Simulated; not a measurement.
# Molecular dynamics of CH10OSi2

input.yaml

```yaml
crystal:
  periodic: [false, false, false]
  atoms:
    - { symbol: Si, position_ang: [-1.2913, 0.2848, 0.7686] }
    - { symbol: C, position_ang: [-0.3825, -1.6827, 0.5775] }
    - { symbol: H, position_ang: [-2.0066, 0.7497, -0.4077] }
    - { symbol: H, position_ang: [-2.3955, -0.3176, 1.5618] }
    - { symbol: H, position_ang: [-0.6184, 1.109, 1.7576] }
    - { symbol: H, position_ang: [0.2207, -0.585, -0.0377] }
    - { symbol: O, position_ang: [0.39, 0.6318, -0.3884] }
    - { symbol: Si, position_ang: [1.5259, 1.3701, -1.2487] }
    - { symbol: H, position_ang: [-1.1857, -2.2055, 0.0672] }
    - { symbol: H, position_ang: [-0.4037, -1.9186, 1.6367] }
    - { symbol: H, position_ang: [0.5545, -2.1225, 0.2076] }
    - { symbol: H, position_ang: [2.7027, 0.4912, -1.1953] }
    - { symbol: H, position_ang: [1.0601, 1.5149, -2.6313] }
    - { symbol: H, position_ang: [1.8298, 2.6804, -0.6678] }
magnetization:
  spin_polarized: true
basis:
  gaussian: { orbitals: "6-31G" }
hamiltonian:
  xc: hf
md:
  timestep: 0.5
  n_steps: 150
  ensemble: nve
  temperature: 600.0
  initial_velocities: maxwell_boltzmann
  seed: 496170
```

Command:

```bash
$ dft run input.yaml --threads 1 --pin off --max-ram 2048MiB --backend cpu --events-out ev --progress --plain --runs-dir out
```

It starts from a rough guess of a transition structure, not a stationary point.

Output, in part (one step line in 2, the closing report, with atoms numbered from 0):

```
md step     0: t =     0.00 fs  T =   600.0 K  F+E_penalty+E_count = -18942.94935171 eV  E_kin = 0.930672 eV  conserved = -18942.01867972 eV  (29 SCF iters)
md step     2: t =     1.00 fs  T =   585.8 K  F+E_penalty+E_count = -18942.92610264 eV  E_kin = 0.908693 eV  conserved = -18942.01740958 eV  (25 SCF iters)
md step     4: t =     2.00 fs  T =   599.2 K  F+E_penalty+E_count = -18942.94523214 eV  E_kin = 0.929355 eV  conserved = -18942.01587673 eV  (27 SCF iters)
md step     6: t =     3.00 fs  T =   695.3 K  F+E_penalty+E_count = -18943.09532876 eV  E_kin = 1.078448 eV  conserved = -18942.01688035 eV  (26 SCF iters)
md step     8: t =     4.00 fs  T =   827.9 K  F+E_penalty+E_count = -18943.31027657 eV  E_kin = 1.284239 eV  conserved = -18942.02603752 eV  (28 SCF iters)
md step    10: t =     5.00 fs  T =   736.9 K  F+E_penalty+E_count = -18943.17181533 eV  E_kin = 1.143065 eV  conserved = -18942.02875028 eV  (27 SCF iters)
md step    12: t =     6.00 fs  T =   594.1 K  F+E_penalty+E_count = -18942.92556707 eV  E_kin = 0.921597 eV  conserved = -18942.00396974 eV  (27 SCF iters)
md step    14: t =     7.00 fs  T =   959.5 K  F+E_penalty+E_count = -18943.52173537 eV  E_kin = 1.488314 eV  conserved = -18942.03342173 eV  (28 SCF iters)
md step    16: t =     8.00 fs  T =  1097.8 K  F+E_penalty+E_count = -18943.73076647 eV  E_kin = 1.702833 eV  conserved = -18942.02793309 eV  (28 SCF iters)
md step    18: t =     9.00 fs  T =   948.0 K  F+E_penalty+E_count = -18943.48897840 eV  E_kin = 1.470461 eV  conserved = -18942.01851731 eV  (28 SCF iters)
md step    20: t =    10.00 fs  T =   830.5 K  F+E_penalty+E_count = -18943.30351632 eV  E_kin = 1.288270 eV  conserved = -18942.01524644 eV  (27 SCF iters)
md step    22: t =    11.00 fs  T =   889.5 K  F+E_penalty+E_count = -18943.39422965 eV  E_kin = 1.379713 eV  conserved = -18942.01451697 eV  (27 SCF iters)
md step    24: t =    12.00 fs  T =  1150.2 K  F+E_penalty+E_count = -18943.80183969 eV  E_kin = 1.784102 eV  conserved = -18942.01773781 eV  (26 SCF iters)
md step    26: t =    13.00 fs  T =  1463.3 K  F+E_penalty+E_count = -18944.30128029 eV  E_kin = 2.269687 eV  conserved = -18942.03159302 eV  (25 SCF iters)
md step    28: t =    14.00 fs  T =  1370.1 K  F+E_penalty+E_count = -18944.16412839 eV  E_kin = 2.125155 eV  conserved = -18942.03897306 eV  (25 SCF iters)
md step    30: t =    15.00 fs  T =  1039.3 K  F+E_penalty+E_count = -18943.60925274 eV  E_kin = 1.612154 eV  conserved = -18941.99709897 eV  (29 SCF iters)
md step    32: t =    16.00 fs  T =  1433.7 K  F+E_penalty+E_count = -18944.26401086 eV  E_kin = 2.223845 eV  conserved = -18942.04016543 eV  (28 SCF iters)
md step    34: t =    17.00 fs  T =  1525.8 K  F+E_penalty+E_count = -18944.39567093 eV  E_kin = 2.366768 eV  conserved = -18942.02890278 eV  (27 SCF iters)
md step    36: t =    18.00 fs  T =  1291.0 K  F+E_penalty+E_count = -18944.01923172 eV  E_kin = 2.002509 eV  conserved = -18942.01672244 eV  (28 SCF iters)
md step    38: t =    19.00 fs  T =  1155.5 K  F+E_penalty+E_count = -18943.80663322 eV  E_kin = 1.792249 eV  conserved = -18942.01438471 eV  (41 SCF iters)
md step    40: t =    20.00 fs  T =  1235.8 K  F+E_penalty+E_count = -18943.93243282 eV  E_kin = 1.916867 eV  conserved = -18942.01556599 eV  (40 SCF iters)
md step    42: t =    21.00 fs  T =  1480.5 K  F+E_penalty+E_count = -18944.31755014 eV  E_kin = 2.296403 eV  conserved = -18942.02114741 eV  (56 SCF iters)
md step    44: t =    22.00 fs  T =  1646.5 K  F+E_penalty+E_count = -18944.59093527 eV  E_kin = 2.553989 eV  conserved = -18942.03694585 eV  (37 SCF iters)
md step    46: t =    23.00 fs  T =  1325.7 K  F+E_penalty+E_count = -18944.07924245 eV  E_kin = 2.056269 eV  conserved = -18942.02297382 eV  (35 SCF iters)
md step    48: t =    24.00 fs  T =  1232.2 K  F+E_penalty+E_count = -18943.91926296 eV  E_kin = 1.911326 eV  conserved = -18942.00793653 eV  (36 SCF iters)
md step    50: t =    25.00 fs  T =  1683.9 K  F+E_penalty+E_count = -18944.65226724 eV  E_kin = 2.611938 eV  conserved = -18942.04032920 eV  (37 SCF iters)
md step    52: t =    26.00 fs  T =  1666.2 K  F+E_penalty+E_count = -18944.60817773 eV  E_kin = 2.584492 eV  conserved = -18942.02368575 eV  (36 SCF iters)
md step    54: t =    27.00 fs  T =  1483.0 K  F+E_penalty+E_count = -18944.31572165 eV  E_kin = 2.300314 eV  conserved = -18942.01540733 eV  (39 SCF iters)
md step    56: t =    28.00 fs  T =  1466.9 K  F+E_penalty+E_count = -18944.28917944 eV  E_kin = 2.275371 eV  conserved = -18942.01380892 eV  (40 SCF iters)
md step    58: t =    29.00 fs  T =  1693.2 K  F+E_penalty+E_count = -18944.64260011 eV  E_kin = 2.626362 eV  conserved = -18942.01623839 eV  (39 SCF iters)
md step    60: t =    30.00 fs  T =  2050.7 K  F+E_penalty+E_count = -18945.20727637 eV  E_kin = 3.180852 eV  conserved = -18942.02642432 eV  (36 SCF iters)
md step    62: t =    31.00 fs  T =  2145.9 K  F+E_penalty+E_count = -18945.37150499 eV  E_kin = 3.328614 eV  conserved = -18942.04289092 eV  (34 SCF iters)
md step    64: t =    32.00 fs  T =  1730.6 K  F+E_penalty+E_count = -18944.68901364 eV  E_kin = 2.684312 eV  conserved = -18942.00470170 eV  (26 SCF iters)
md step    66: t =    33.00 fs  T =  1886.9 K  F+E_penalty+E_count = -18944.95649631 eV  E_kin = 2.926851 eV  conserved = -18942.02964556 eV  (27 SCF iters)
md step    68: t =    34.00 fs  T =  2090.4 K  F+E_penalty+E_count = -18945.27867443 eV  E_kin = 3.242454 eV  conserved = -18942.03622041 eV  (34 SCF iters)
md step    70: t =    35.00 fs  T =  1799.3 K  F+E_penalty+E_count = -18944.81097178 eV  E_kin = 2.790909 eV  conserved = -18942.02006250 eV  (34 SCF iters)
md step    72: t =    36.00 fs  T =  1482.4 K  F+E_penalty+E_count = -18944.31391737 eV  E_kin = 2.299373 eV  conserved = -18942.01454454 eV  (39 SCF iters)
md step    74: t =    37.00 fs  T =  1383.4 K  F+E_penalty+E_count = -18944.15930928 eV  E_kin = 2.145797 eV  conserved = -18942.01351236 eV  (57 SCF iters)
md step    76: t =    38.00 fs  T =  1546.9 K  F+E_penalty+E_count = -18944.41595700 eV  E_kin = 2.399460 eV  conserved = -18942.01649731 eV  (39 SCF iters)
md step    78: t =    39.00 fs  T =  1827.5 K  F+E_penalty+E_count = -18944.86520134 eV  E_kin = 2.834646 eV  conserved = -18942.03055525 eV  (35 SCF iters)
md step    80: t =    40.00 fs  T =  1756.2 K  F+E_penalty+E_count = -18944.76175317 eV  E_kin = 2.724104 eV  conserved = -18942.03764934 eV  (26 SCF iters)
md step    82: t =    41.00 fs  T =  1500.7 K  F+E_penalty+E_count = -18944.32546872 eV  E_kin = 2.327787 eV  conserved = -18941.99768131 eV  (27 SCF iters)
md step    84: t =    42.00 fs  T =  1949.8 K  F+E_penalty+E_count = -18945.06565300 eV  E_kin = 3.024354 eV  conserved = -18942.04129895 eV  (34 SCF iters)
md step    86: t =    43.00 fs  T =  2047.0 K  F+E_penalty+E_count = -18945.20429118 eV  E_kin = 3.175144 eV  conserved = -18942.02914758 eV  (35 SCF iters)
md step    88: t =    44.00 fs  T =  1809.9 K  F+E_penalty+E_count = -18944.82428897 eV  E_kin = 2.807352 eV  conserved = -18942.01693662 eV  (37 SCF iters)
md step    90: t =    45.00 fs  T =  1678.1 K  F+E_penalty+E_count = -18944.61681794 eV  E_kin = 2.602988 eV  conserved = -18942.01382993 eV  (38 SCF iters)
md step    92: t =    46.00 fs  T =  1795.2 K  F+E_penalty+E_count = -18944.79939287 eV  E_kin = 2.784522 eV  conserved = -18942.01487113 eV  (38 SCF iters)
md step    94: t =    47.00 fs  T =  2109.1 K  F+E_penalty+E_count = -18945.29385600 eV  E_kin = 3.271456 eV  conserved = -18942.02239965 eV  (36 SCF iters)
md step    96: t =    48.00 fs  T =  2305.9 K  F+E_penalty+E_count = -18945.61727207 eV  E_kin = 3.576710 eV  conserved = -18942.04056177 eV  (36 SCF iters)
md step    98: t =    49.00 fs  T =  1959.7 K  F+E_penalty+E_count = -18945.05688407 eV  E_kin = 3.039741 eV  conserved = -18942.01714268 eV  (34 SCF iters)
md step   100: t =    50.00 fs  T =  1965.5 K  F+E_penalty+E_count = -18945.06559243 eV  E_kin = 3.048672 eV  conserved = -18942.01692037 eV  (34 SCF iters)
md step   102: t =    51.00 fs  T =  2323.2 K  F+E_penalty+E_count = -18945.64470329 eV  E_kin = 3.603637 eV  conserved = -18942.04106655 eV  (36 SCF iters)
md step   104: t =    52.00 fs  T =  2118.6 K  F+E_penalty+E_count = -18945.30899786 eV  E_kin = 3.286171 eV  conserved = -18942.02282655 eV  (35 SCF iters)
md step   106: t =    53.00 fs  T =  1773.7 K  F+E_penalty+E_count = -18944.76627658 eV  E_kin = 2.751179 eV  conserved = -18942.01509783 eV  (39 SCF iters)
md step   108: t =    54.00 fs  T =  1610.4 K  F+E_penalty+E_count = -18944.51155588 eV  E_kin = 2.497893 eV  conserved = -18942.01366279 eV  (41 SCF iters)
md step   110: t =    55.00 fs  T =  1696.1 K  F+E_penalty+E_count = -18944.64718326 eV  E_kin = 2.630929 eV  conserved = -18942.01625396 eV  (41 SCF iters)
md step   112: t =    56.00 fs  T =  1908.1 K  F+E_penalty+E_count = -18944.98766382 eV  E_kin = 2.959660 eV  conserved = -18942.02800403 eV  (36 SCF iters)
md step   114: t =    57.00 fs  T =  1820.6 K  F+E_penalty+E_count = -18944.86503809 eV  E_kin = 2.823988 eV  conserved = -18942.04104980 eV  (36 SCF iters)
md step   116: t =    58.00 fs  T =  1383.2 K  F+E_penalty+E_count = -18944.14304923 eV  E_kin = 2.145551 eV  conserved = -18941.99749843 eV  (37 SCF iters)
md step   118: t =    59.00 fs  T =  1676.7 K  F+E_penalty+E_count = -18944.63670678 eV  E_kin = 2.600755 eV  conserved = -18942.03595140 eV  (35 SCF iters)
md step   120: t =    60.00 fs  T =  1845.4 K  F+E_penalty+E_count = -18944.89390220 eV  E_kin = 2.862360 eV  conserved = -18942.03154244 eV  (39 SCF iters)
md step   122: t =    61.00 fs  T =  1627.6 K  F+E_penalty+E_count = -18944.54274393 eV  E_kin = 2.524617 eV  conserved = -18942.01812732 eV  (39 SCF iters)
md step   124: t =    62.00 fs  T =  1455.5 K  F+E_penalty+E_count = -18944.27263172 eV  E_kin = 2.257696 eV  conserved = -18942.01493594 eV  (41 SCF iters)
md step   126: t =    63.00 fs  T =  1479.7 K  F+E_penalty+E_count = -18944.31051424 eV  E_kin = 2.295213 eV  conserved = -18942.01530082 eV  (42 SCF iters)
md step   128: t =    64.00 fs  T =  1684.5 K  F+E_penalty+E_count = -18944.63222405 eV  E_kin = 2.612867 eV  conserved = -18942.01935739 eV  (41 SCF iters)
md step   130: t =    65.00 fs  T =  1885.9 K  F+E_penalty+E_count = -18944.95848645 eV  E_kin = 2.925191 eV  conserved = -18942.03329514 eV  (37 SCF iters)
md step   132: t =    66.00 fs  T =  1658.3 K  F+E_penalty+E_count = -18944.60489498 eV  E_kin = 2.572186 eV  conserved = -18942.03270914 eV  (39 SCF iters)
md step   134: t =    67.00 fs  T =  1389.2 K  F+E_penalty+E_count = -18944.15470585 eV  E_kin = 2.154880 eV  conserved = -18941.99982629 eV  (38 SCF iters)
md step   136: t =    68.00 fs  T =  1805.9 K  F+E_penalty+E_count = -18944.84155993 eV  E_kin = 2.801234 eV  conserved = -18942.04032626 eV  (37 SCF iters)
md step   138: t =    69.00 fs  T =  1852.1 K  F+E_penalty+E_count = -18944.89970942 eV  E_kin = 2.872881 eV  conserved = -18942.02682807 eV  (41 SCF iters)
md step   140: t =    70.00 fs  T =  1632.5 K  F+E_penalty+E_count = -18944.54888469 eV  E_kin = 2.532271 eV  conserved = -18942.01661363 eV  (39 SCF iters)
md step   142: t =    71.00 fs  T =  1523.2 K  F+E_penalty+E_count = -18944.37718211 eV  E_kin = 2.362596 eV  conserved = -18942.01458613 eV  (39 SCF iters)
md step   144: t =    72.00 fs  T =  1625.0 K  F+E_penalty+E_count = -18944.53601312 eV  E_kin = 2.520534 eV  conserved = -18942.01547906 eV  (40 SCF iters)
md step   146: t =    73.00 fs  T =  1893.9 K  F+E_penalty+E_count = -18944.95901398 eV  E_kin = 2.937699 eV  conserved = -18942.02131456 eV  (36 SCF iters)
md step   148: t =    74.00 fs  T =  2080.3 K  F+E_penalty+E_count = -18945.26437779 eV  E_kin = 3.226868 eV  conserved = -18942.03750955 eV  (35 SCF iters)
md step   150: t =    75.00 fs  T =  1772.2 K  F+E_penalty+E_count = -18944.77142022 eV  E_kin = 2.748823 eV  conserved = -18942.02259702 eV  (39 SCF iters)
Total energy: -18944.77142022 eV, -696.2075084660 hartree
Atom 0 at    -1.719180     0.016302     1.221826 Å, force     1.197549    -2.173347     0.501112 eV/Å
Atom 1 at    -1.480724    -1.959548     1.451881 Å, force    -2.694311    -0.484845    -1.789356 eV/Å
Atom 2 at    -1.730244     0.309052    -0.209632 Å, force    -0.398260     0.273102    -0.583422 eV/Å
Atom 3 at    -2.942480     0.385687     1.964517 Å, force    -0.278784     0.227124    -0.105649 eV/Å
Atom 4 at    -0.559829     0.691926     1.779499 Å, force     0.481833     0.623945     0.389068 eV/Å
Atom 5 at     1.428243    -0.196517    -2.189181 Å, force    -4.031322    -5.012920    -7.782935 eV/Å
Atom 6 at     1.772597     0.166224    -1.519641 Å, force     3.655714     6.501173     7.386823 eV/Å
Atom 7 at     1.745955     1.948209    -1.474764 Å, force     0.308993    -1.708388     1.806013 eV/Å
Atom 8 at    -1.527175    -2.495481     0.453758 Å, force     0.722073     0.991462     1.019104 eV/Å
Atom 9 at    -2.510562    -2.208665     1.804468 Å, force     1.056127    -0.229370     0.504316 eV/Å
Atom 10 at    -0.724798    -2.451200     2.056884 Å, force    -0.078440     0.761288     0.057013 eV/Å
Atom 11 at     3.095630     2.411250    -1.258519 Å, force     0.958792     0.191047    -0.250059 eV/Å
Atom 12 at     1.128667     2.545822    -2.612043 Å, force    -0.506957     0.265038    -1.365363 eV/Å
Atom 13 at     1.032335     2.466172    -0.291596 Å, force    -0.393008    -0.225307     0.213334 eV/Å
Dipole moment:    -0.237646     0.258227    -0.399485 e Å
```

The run went to its last step. The conserved energy stayed within 1.7 meV per atom of its start (net change -0.28 meV per atom), so there is no drift, though single steps change it by up to 28 meV in the whole system, a sign of fast motions only just resolved. The system heated up, since it started high on the potential surface and ran downhill. A run of 0.075 ps of so small a system gives no equilibrium averages. The orbitals stay closed-shell, which can raise the energy where a bond breaks towards radicals; this wasn't checked here. Limits of this set-up: no polarisation functions.

The step under study would form Si1–O7, C2–H6 and break Si1–C2, H6–O7. These pairs go: Si1–O7 2.07 → 4.44 Å, C2–H6 1.40 → 4.98 Å, Si1–C2 2.18 → 2.00 Å, H6–O7 1.28 → 0.84 Å. In the last frame they stand as before the step (other bonds may differ from the relaxed reactants and products). It ends as CH6Si + H4OSi. Pairs count as bonded within 1.25 times the sum of covalent radii (0.12 Å more for H–H).

Last frame:

```xyz
14
Properties=species:S:1:pos:R:3
Si -1.719 0.016 1.222
C -1.481 -1.960 1.452
H -1.730 0.309 -0.210
H -2.942 0.386 1.964
H -0.560 0.692 1.780
H 1.428 -0.197 -2.189
O 1.773 0.166 -1.520
Si 1.746 1.948 -1.475
H -1.527 -2.495 0.454
H -2.511 -2.209 1.804
H -0.725 -2.451 2.057
H 3.096 2.411 -1.258
H 1.129 2.546 -2.612
H 1.032 2.466 -0.292
```

Time of the run: 3 min on 1 thread of Intel(R) Xeon(R) 6975P-C (Granite Rapids), on a shared host, peak memory 0.17 GiB.
